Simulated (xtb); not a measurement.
xtb input:

```bash
xtb mol.xyz --gfn 2 --sp --chrg -1 --uhf 1
```
mol.xyz:
```
2

Rb    -0.00000000    -0.00000000    -0.95163916
Cl     0.00000000     0.00000000     2.07121463
```

Task: What final total energy does it print?

Result: -4.95696 Eh (GFN2-xTB).
